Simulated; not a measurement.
The numbers below are computed, except where a source is named.
Correlation energies from several functionals, in hartree. Species: Og [Rn] 5f14 6d10 7s2 7p6; Rf4+ [Rn] 5f14. Code: a radial shooting solver on a logarithmic mesh with Libxc functionals. Model: non-relativistic Kohn-Sham, PBE, spin-polarised, spherical densities, point nucleus. Every spin shell is full or empty, so the densities are truly spherical. Functionals are evaluated on that one density, not self-consistently.

functional,Og,Rf4+
PW92,-12.886,-11.044
VWN5,-12.934,-11.087
PBEsol,-8.7232,-7.3985
LYP,-6.5808,-5.6493
P86,-8.7845,-7.4388
PW91,-8.3903,-7.1181
AM05,-12.236,-10.471
OP (B88),-6.4979,-5.5863
TPSS,-7.8527,-6.6501
SCAN,-7.9069,-6.7086

Time and hardware: of two timed runs behind this, the shorter took 0.48 s of wall time and the longer 0.56 s, on one thread (processor not recorded).
